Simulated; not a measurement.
Coulomb parameter of the 6d shell of the dubnium ion Db3+ in the model configuration [Rn] 5f14 6d1 7s1, as a second difference U = [E(n + 0.25) + E(n - 0.25) - 2 E(n)] / (0.25)^2 with all orbitals relaxed. "Bare": the charge of the atom changes with n. "Screened": the 7s shell takes up the change at fixed total charge, which measures U(6d,6d) + U(7s,7s) - 2 U(6d,7s). Method: scalar-relativistic Kohn-Sham, SCAN, spin-unpolarised, spherical densities, finite nucleus; meta-GGA in the generalised Kohn-Sham scheme; Fermi nuclear charge, rms radius 5.96 fm (estimated from 0.836 A^(1/3) + 0.57 fm); computed with a radial shooting solver on a logarithmic mesh with Libxc functionals.

case                      configuration  E - E(n) (eV)
start                 [Rn] 5f14 6d1 7s1          0.000
bare +0.25         [Rn] 5f14 6d1.25 7s1         -6.929
bare -0.25         [Rn] 5f14 6d0.75 7s1          7.589
screened +0.25  [Rn] 5f14 6d1.25 7s0.75          0.098
screened -0.25  [Rn] 5f14 6d0.75 7s1.25         -0.095

U(bare) = 10.563 eV, U(screened by 7s) = 0.046 eV, against the Slater integral F0(6d,6d) = 12.251 eV with frozen orbitals.

Run times: 5 timed runs behind this took 0.3 to 0.31 s of wall time each (median 0.3 s), on one thread (processor not recorded).
